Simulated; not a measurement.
Results of a calculation; reference values are marked as such.
All-electron atom: Ce V in [Kr] 4d10 5s2 5p4 5d2 (not the ground configuration). Level of theory: Dirac Kohn-Sham, PBEsol, spin-unpolarised, spherical densities, finite nucleus; open shells are shared between the two j in proportion to 2j + 1; Fermi nuclear charge, rms radius 4.8771 fm (a radial shooting solver on a logarithmic mesh with Libxc functionals).

Unscreened Slater integrals over Kohn-Sham orbitals (hartree). Large and small components are both included.

F0(5d5/2,5d5/2): 0.43459
F2(5d5/2,5d5/2): 0.23321
F4(5d5/2,5d5/2): 0.15806
F0(5d5/2,5d3/2): 0.43687
F2(5d5/2,5d3/2): 0.23437
G2(5d5/2,5d3/2): 0.23428
G4(5d5/2,5d3/2): 0.15878
F0(5d5/2,5p3/2): 0.47954
F2(5d5/2,5p3/2): 0.24615
G1(5d5/2,5p3/2): 0.29605
G3(5d5/2,5p3/2): 0.18624
F0(5d5/2,5p1/2): 0.48557
G3(5d5/2,5p1/2): 0.17902
F0(5d3/2,5d3/2): 0.43921
F2(5d3/2,5d3/2): 0.23562
F0(5d3/2,5p3/2): 0.48290
F2(5d3/2,5p3/2): 0.24911
G1(5d3/2,5p3/2): 0.30211
G3(5d3/2,5p3/2): 0.18995
F0(5d3/2,5p1/2): 0.48910
G1(5d3/2,5p1/2): 0.29101
F0(5p3/2,5p3/2): 0.54841
F2(5p3/2,5p3/2): 0.29833
F0(5p3/2,5p1/2): 0.55865
G2(5p3/2,5p1/2): 0.30189
F0(5p1/2,5p1/2): 0.56976

Time and hardware: the calculation behind this took 0.15 s of wall time on one thread (processor not recorded).
